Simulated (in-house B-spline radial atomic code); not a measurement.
# RPA and G0W0 on r2SCAN0: Fm⁷⁺

Configuration [Rn] 5f7, highest spin, mean-field start r2SCAN0. Computed with a B-spline radial code for spherical atoms: all electrons, scalar-relativistic (spin-free one-electron X2C), finite nucleus, each spin shell either full or empty, empty states to l = 9 with an (l + 1/2)⁻⁴ tail; G0W0 by contour deformation at full frequency.

Without the two-electron picture change, the correlation of inner shells comes somewhat too large for so heavy an element.

Command:
```bash
python run_gw.py task.json out
```
Settings (radii: box in bohr, nucleus in fm):
```
Z                        100
electrons                93
configuration            [Rn] 5f7
hamiltonian              x2c
method                   r2scan0
lmax                     9
rms_radius               5.88517
spin_polarised           True
box_radius               8.41
intervals                65
```

Run time, properties included: 13 s on 1 thread of Arm Neoverse N1, on a shared host.

Energies (hartree):

```json
{"term": "mean-field total", "value": "-34730.26678"}
{"term": "Hartree-Fock functional on these orbitals", "value": "-34721.91736"}
{"term": "direct second order", "value": "-9.7084"}
{"term": "second-order exchange", "value": "2.3949"}
{"term": "SOSEX correction", "value": "2.2786"}
```

Task: What is the RPA correlation energy, and what remains with SOSEX?

Result: RPA gives -8.6845 hartree (-2.54 eV per electron); RPA + SOSEX gives -6.4059, and the second-order doubles -7.3135 hartree (no singles). RPA lacks exchange-type terms and so overcorrelates at short range.

Quasi-particle levels (eV):

```csv
level,occupied,mean field,Σx - vxc,Σc,QP weight,G0W0
5f up,yes,-114.41,-7.63,?,?,?
6p down,yes,-117.31,-4.24,-1.38,0.948,-122.93
6p up,yes,-120.80,-5.43,0.07,0.855,-126.17
5f down,no,-100.93,11.76,-6.10,0.949,-95.27
```

G0W0 = mean field + (Σx - vxc) + Σc, with Σc (partial-wave tail included) taken at the quasi-particle energy. Only the outer levels were computed. Levels of low weight are left out.

Task: Where does G0W0 put 5f up?

Result: At -121.32 eV, with Σc = 0.72 eV and a quasi-particle weight of 0.944. The tabulated removal energy is 120 ± 2.1 eV (NIST, tabulated theory); the calculation leaves out spin-orbit coupling, Breit and QED terms, and what these don't explain is the method's own error.
